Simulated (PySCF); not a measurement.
# Finite-field polarisability of Pb²⁺ (lead, charge +2)

[Xe] 4f14 5d10 6s2, closed-shell 1S. Calculation: PySCF 2.14, in def2-QZVPPD with the def2 core potential (60 electrons) (8s6p5d4f1g, 88 functions); a scalar-relativistic core potential. Frozen: 5s2 5p6 5d10. Energy changes in a uniform field (μhartree):

```csv
axis,F (au),HF,MP2,CCSD,CCSD(T)
x,0.0036,-101.047,-99.314,-98.216,-98.216
x,0.0072,-404.221,-397.289,-392.901,-392.901
```

**Question.** Derive α along x at CCSD(T) from the two fields.

**Answer.** With ΔE = −αF²/2 − γF⁴/24, α = −(16 ΔE(F) − ΔE(2F))/(6F²) = 15.16 bohr³.

**Question.** And the mean polarisability at each level?

**Answer.** HF 15.59, MP2 15.33, CCSD 15.16, CCSD(T) 15.16 bohr³.
